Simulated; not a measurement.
Stepwise reaction of `C[CH](C)[Ga]([OH])[CH](C)C` with hydrogen sulfide, as a gas-phase model of exchange steps in deposition or etching. ΔE in kJ/mol.

Calculated with an electronic-structure code (gas phase, PBE0-D4/def2-TZVP geometries, no zero-point term in ΔE). CBS: MP2 limit from def2 TZ/QZ plus the TZ coupled-cluster correction, frozen cores. This one scheme is used for every species. Functionals use def2-TZVPP. B3LYP here is the variant with VWN-RPA as its local correlation; programs differ in this. For Ga outer-core shells are correlated without core-valence functions, which leaves a few kJ/mol of doubt a bond. Scalar relativity is left out up to krypton. Each species was taken in one conformer, which may not be the lowest.

```
step                                                               reaction  PBE-D4  B3LYP-D4  ωB97M-V  CCSD(T)/CBS
   1  `C[CH](C)[Ga]([OH])[CH](C)C` + H₂S → `C[CH](C)[Ga]([OH])[SH]` + `CCC`  -122.1    -124.0   -123.2       -120.0
```

Give the row of step 2, `C[CH](C)[Ga]([OH])[SH]` + H₂S → `[OH][Ga]([SH])[SH]` + `CCC`. (Best estimate.)

The calculation gave: 
```
step                                                       reaction  PBE-D4  B3LYP-D4  ωB97M-V  CCSD(T)/CBS
   2  `C[CH](C)[Ga]([OH])[SH]` + H₂S → `[OH][Ga]([SH])[SH]` + `CCC`  -103.3    -105.5   -105.1       -100.2
```

By hand: ΔE of the 2 steps together at CCSD(T)/CBS.

(-120.0) + (-100.2) = -220.2 kJ/mol, or -110.1 kJ/mol a step.

In ΔE each step is higher than the one before. All are downhill at CCSD(T)/CBS. PBE-D4 differs from CCSD(T)/CBS by -3.1 to -2.1 kJ/mol a step. Only this route is followed, and other bonds may react first. Isolated molecules leave out the surface, adducts and barriers. Largest T1 diagnostic: 0.013.

Wall times of runs on species here (3 to 23 atoms): PBE0-D4/def2-TZVPP single point (5 runs), 0.25 to 9.5 s each on 2 to 4 threads, plus one NVIDIA H100 GPU for 2 of the runs; PBE0-D4/def2-TZVP vibrational analysis (3 runs), 2.9 s to 2.8 min each on 2 threads. The processor was AMD EPYC 7R13 (where recorded). Some hosts and some GPUs were shared, and the program was a development build.
